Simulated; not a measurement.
`OB(O)c1ccsc1` + `Fc1ccc[nH]1` → `OB(O)c1ccc[nH]1` + `Fc1ccsc1`  (formal exchange of groups at a B–C bond)

Isolated molecules relaxed with PBE0-D4/def2-TZVP; ΔE leaves out vibrations. CCSD(T)/CBS is the MP2 limit (def2-TZVPP, def2-QZVPP) plus CCSD(T) − MP2 in def2-TZVPP, frozen cores. This one scheme is used for every species. DFT in def2-TZVPP. B3LYP here is the variant with VWN-RPA as its local correlation; programs differ in this. Each species was taken in one conformer, which may not be the lowest.

`OB(O)c1ccsc1`:

Z-matrix (Å, degrees):
```
B
O 1 1.369
C 1 1.555 2 123.6
O 1 1.363 2 117.7 3 180.0
H 2 0.958 1 113.8 3 -0.0
C 3 1.426 1 126.9 2 -0.1
C 3 1.372 1 122.5 2 179.9
H 4 0.961 1 111.9 2 -0.0
C 6 1.361 3 113.6 1 180.0
H 6 1.084 3 124.5 1 -0.0
S 7 1.698 3 112.6 1 -180.0
H 7 1.080 3 126.9 1 0.0
H 9 1.079 6 128.4 3 180.0
```

`Fc1ccc[nH]1`:

Cartesian coordinates in Å:
```
F 0.536 -1.678 -1.687
C 0.193 -0.736 -0.822
C -0.712 0.277 -0.925
C -0.648 0.968 0.318
C 0.281 0.347 1.105
N 0.795 -0.706 0.390
H -1.334 0.492 -1.777
H -1.231 1.832 0.596
H 0.621 0.559 2.105
H 1.498 -1.354 0.696
```

`OB(O)c1ccc[nH]1`:

```xyz
14

O    -2.567   -0.125   -0.274
B    -1.557    0.293    0.548
O    -1.891    0.902    1.726
C    -0.112    0.044    0.084
C     1.121    0.328    0.649
C     2.126   -0.129   -0.225
C     1.488   -0.686   -1.311
N     0.155   -0.574   -1.112
H    -3.435    0.069    0.091
H    -1.131    1.166    2.246
H     1.283    0.817    1.599
H     3.194   -0.064   -0.085
H     1.889   -1.147   -2.200
H    -0.564   -0.893   -1.738
```

`Fc1ccsc1`:

```xyz
9

F    -1.638   -0.126    1.552
C    -0.674   -0.179    0.634
C    -0.079    0.990    0.109
C     0.877    0.676   -0.810
S     1.033   -1.009   -1.017
C    -0.184   -1.343    0.130
H    -0.354    1.992    0.404
H     1.498    1.350   -1.378
H    -0.479   -2.350    0.376
```

Q: Is it downhill or uphill in electronic energy at CCSD(T)/CBS, and by how much? (An estimate is asked.)

A: the program gave: Downhill: ΔE = -0.21 eV.

Q: What do these levels give: PBE-D4, PBE0-D4, B3LYP-D4, ωB97X-V, r2SCAN, PBE0, B3LYP, MP2/def2-TZVPP, SCS-MP2/def2-TZVPP, CCSD/def2-TZVPP, CCSD(T)/def2-TZVPP, MP2/def2-QZVPP? (An estimate is asked.)

A: The calculation gave: PBE-D4 -0.25, PBE0-D4 -0.23, B3LYP-D4 -0.24, ωB97X-V -0.21, r2SCAN -0.25, PBE0 -0.23, B3LYP -0.25, MP2/def2-TZVPP -0.23, SCS-MP2/def2-TZVPP -0.22, CCSD/def2-TZVPP -0.20, CCSD(T)/def2-TZVPP -0.20, MP2/def2-QZVPP -0.23 eV.

Largest T1 diagnostic among the species: 0.013.

Wall times of runs on species here (9 to 14 atoms): PBE0-D4/def2-TZVPP single point (4 runs), 2 to 3.9 s each on 2 to 4 threads, plus one NVIDIA H100 GPU for 2 of the runs; wB97X-V/def2-TZVPP single point (4 runs), 3.7 to 9 s each on 2 to 4 threads, plus one NVIDIA H100 GPU for 2 of the runs; CCSD(T)/def2-TZVPP single point (4 runs), 4.8 s to 1.7 min each on 2 to 4 threads, plus one NVIDIA H100 GPU for 3 of the runs; PBE0-D4/def2-TZVP vibrational analysis (2 runs), 52 s to 1.8 min each on 2 to 4 threads, plus one NVIDIA H100 GPU for one of the runs. They ran on AMD EPYC 7B13 or AMD EPYC 7R13. The hosts and some GPUs were shared, and the program was a development build.
